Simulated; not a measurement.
Geometry optimisation, RKS PBE0-D4/STO-3G.

input.yaml

```yaml
crystal:
  periodic: [false, false, false]
  atoms:
    - { symbol: B, position_ang: [-2.0234, -2.4839, 0.1329] }
    - { symbol: S, position_ang: [-1.6624, -1.415, -1.4004] }
    - { symbol: Al, position_ang: [0.5154, -1.411, -0.899] }
    - { symbol: C, position_ang: [1.3651, -0.0759, 0.4263] }
    - { symbol: C, position_ang: [1.246, 1.3585, -0.0688] }
    - { symbol: Si, position_ang: [-0.4675, 2.1409, 0.1027] }
    - { symbol: H, position_ang: [-2.2927, -1.9012, 1.1483] }
    - { symbol: H, position_ang: [-2.0361, -3.6011, 0.0484] }
    - { symbol: H, position_ang: [1.4976, -2.5445, -1.4213] }
    - { symbol: H, position_ang: [2.3545, -0.3731, 0.6082] }
    - { symbol: H, position_ang: [0.7537, -0.1948, 1.4228] }
    - { symbol: H, position_ang: [1.6093, 1.4482, -1.0869] }
    - { symbol: H, position_ang: [1.8806, 1.9979, 0.5626] }
    - { symbol: H, position_ang: [-1.0038, 1.9285, 1.4844] }
    - { symbol: H, position_ang: [-1.3853, 1.5027, -0.8654] }
    - { symbol: H, position_ang: [-0.3739, 3.6013, -0.1505] }
basis:
  gaussian: { orbitals: STO-3G }
hamiltonian:
  xc: pbe0
  dispersion: d4
relax:
  f_tol: 0.02
  max_steps: 40
```

Command:

```bash
$ dft run input.yaml --threads 1 --pin off --max-ram 2048MiB --backend cpu --events-out ev --progress --plain --runs-dir out
```

**Question.** Where does it end, and by what steps?

**Answer.** The run ended unconverged. Limits of this set-up: minimal basis. After 39 steps the energy has fallen by 2.125 eV; H9 moved furthest, 2.26 Å.

```json
{"step": "0", "energy less start (eV)": "0.0000", "largest force component (eV/Å)": "5.389", "accepted": "yes"}
{"step": "2", "energy less start (eV)": "-1.0269", "largest force component (eV/Å)": "0.891", "accepted": "yes"}
{"step": "4", "energy less start (eV)": "-1.0818", "largest force component (eV/Å)": "0.177", "accepted": "yes"}
{"step": "6", "energy less start (eV)": "-1.1453", "largest force component (eV/Å)": "0.310", "accepted": "yes"}
{"step": "8", "energy less start (eV)": "-1.5025", "largest force component (eV/Å)": "1.163", "accepted": "yes"}
{"step": "10", "energy less start (eV)": "-1.8551", "largest force component (eV/Å)": "0.612", "accepted": "yes"}
{"step": "12", "energy less start (eV)": "-1.9871", "largest force component (eV/Å)": "0.344", "accepted": "yes"}
{"step": "14", "energy less start (eV)": "-2.0121", "largest force component (eV/Å)": "0.395", "accepted": "yes"}
{"step": "16", "energy less start (eV)": "-2.0258", "largest force component (eV/Å)": "0.201", "accepted": "yes"}
{"step": "18", "energy less start (eV)": "-2.0443", "largest force component (eV/Å)": "0.286", "accepted": "yes"}
{"step": "20", "energy less start (eV)": "-2.0651", "largest force component (eV/Å)": "0.207", "accepted": "yes"}
{"step": "22", "energy less start (eV)": "-2.0323", "largest force component (eV/Å)": "1.098", "accepted": "no"}
{"step": "24", "energy less start (eV)": "-2.1011", "largest force component (eV/Å)": "0.313", "accepted": "yes"}
{"step": "26", "energy less start (eV)": "-2.1108", "largest force component (eV/Å)": "0.146", "accepted": "yes"}
{"step": "28", "energy less start (eV)": "-2.1169", "largest force component (eV/Å)": "0.066", "accepted": "yes"}
{"step": "30", "energy less start (eV)": "-2.1196", "largest force component (eV/Å)": "0.057", "accepted": "yes"}
{"step": "32", "energy less start (eV)": "-2.1214", "largest force component (eV/Å)": "0.098", "accepted": "yes"}
{"step": "34", "energy less start (eV)": "-2.1217", "largest force component (eV/Å)": "0.153", "accepted": "no"}
{"step": "36", "energy less start (eV)": "-2.1236", "largest force component (eV/Å)": "0.082", "accepted": "no"}
{"step": "38", "energy less start (eV)": "-2.1243", "largest force component (eV/Å)": "0.021", "accepted": "yes"}
{"step": "39", "energy less start (eV)": "-2.1248", "largest force component (eV/Å)": "0.058", "accepted": "yes"}
```

```xyz
16
Properties=species:S:1:pos:R:3
B -1.893 -2.126 0.430
S -1.176 -2.416 -1.112
Al 0.402 -0.959 -1.177
C 1.275 -0.327 0.413
C 1.267 1.230 0.394
Si -0.436 1.804 -0.137
H -1.519 -1.291 1.164
H -2.800 -2.782 0.768
H 0.943 -0.659 -2.538
H 2.310 -0.685 0.493
H 0.759 -0.671 1.318
H 2.004 1.593 -0.334
H 1.555 1.651 1.367
H -1.418 1.756 0.919
H -0.821 0.776 -1.118
H -0.476 3.082 -0.807
```

Time of the run: 2.5 min on 1 thread of Intel(R) Xeon(R) 6975P-C (Granite Rapids) (shared host), peak memory 0.19 GiB.
